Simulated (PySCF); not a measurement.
Compound: C6H7O2 (charge -1).
Numbering: `[CH3:1][CH2:2][CH2:3][C:4]#[C:5][C:6](=[O:7])[O-:8]` (hydrogens: H9, H10, H11 on C1; H12, H13 on C2; H14, H15 on C3)

The geometry is computed with GFN2-xTB (gas phase).

Task: List the bond lengths, angles and torsions at this level.

Result: 
| bond | length (Å) |
| --- | --- |
| C1–C2 | 1.523 |
| C2–C3 | 1.534 |
| C3–C4 | 1.460 |
| C4≡C5 | 1.203 |
| C5–C6 | 1.518 |
| C6=O7, C6–O8 | 1.238 |
| C1–H9, C1–H10, C1–H11 | 1.089 |
| C2–H12, C2–H13 | 1.095 |
| C3–H14, C3–H15 | 1.097 |

Bonds in one row agree within 0.01 Å and their mean is given. A selection of angles:
| angle | degrees |
| --- | --- |
| C1–C2–C3 | 111.3 |
| C2–C3–C4 | 111.4 |
| C3–C4–C5 | 178.9 |
| C4–C5–C6 | 176.1 |
| C5–C6–O7 | 115.8 |
| C5–C6–O8 | 113.5 |
| O7–C6–O8 | 130.7 |

Torsions: C1–C2–C3–C4 -62° (synclinal). The mirror-image conformer, all signs reversed, is as good.

C6 (carboxylate carbon) is planar (angles 130.7°, 115.8° and 113.5°, sum 360.0°, 0.00 Å off the plane of its three neighbours). The C–C distances run from 1.203 Å (C4≡C5, drawn triple) to 1.534 Å (C2–C3, drawn single), a spread of 0.331 Å. Of the pairs four or more bonds apart, C4···H10 is among the closest relative to their van der Waals radii: 2.60 Å, 90 % of the sum of Bondi's values.

Point group: C1 (no symmetry element, even within 0.4 Å). GFN2-xTB frequencies: not computed here.

The B3LYP/pcJ-1 indirect spin-spin coupling run behind this (15 atoms in its input) took 1.7 min of wall time on one thread of Arm Neoverse N1, with a peak memory of 1.2 GiB. The host was shared with other jobs, which can slow a run.
